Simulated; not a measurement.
Results of a calculation; reference values are marked as such.
Kr, 36 electrons, occupied as [Kr]. Code: a radial shooting solver on a logarithmic mesh with Libxc functionals. Model: scalar-relativistic Kohn-Sham, PBE, spin-polarised, spherical densities, point nucleus.

Unscreened Slater integrals over Kohn-Sham orbitals (eV). They are taken over the spin-up orbitals.

\begin{tabular}{lr}
integral & value \\ \hline
F0(4p,4p) & 12.688 \\
F2(4p,4p) & 6.5089 \\
F0(4p,4s) & 13.926 \\
G1(4p,4s) & 9.0695 \\
F0(4p,3d) & 16.782 \\
F2(4p,3d) & 3.2778 \\
G1(4p,3d) & 1.0569 \\
G3(4p,3d) & 0.97617 \\
F0(4p,3p) & 16.817 \\
F2(4p,3p) & 3.1603 \\
G0(4p,3p) & 0.75553 \\
G2(4p,3p) & 0.87735 \\
F0(4s,4s) & 15.615 \\
F0(4s,3d) & 20.042 \\
G2(4s,3d) & 1.6380 \\
F0(4s,3p) & 20.100 \\
G1(4s,3p) & 1.3342 \\
F0(3d,3d) & 44.881 \\
F2(3d,3d) & 21.570 \\
F4(3d,3d) & 13.588 \\
F0(3d,3p) & 44.919 \\
F2(3d,3p) & 21.595 \\
G1(3d,3p) & 25.981 \\
G3(3d,3p) & 16.170 \\
F0(3p,3p) & 45.425 \\
F2(3p,3p) & 22.797 \\
\end{tabular}

Run time: the run behind this took 0.22 s of wall time on one thread (processor not recorded).
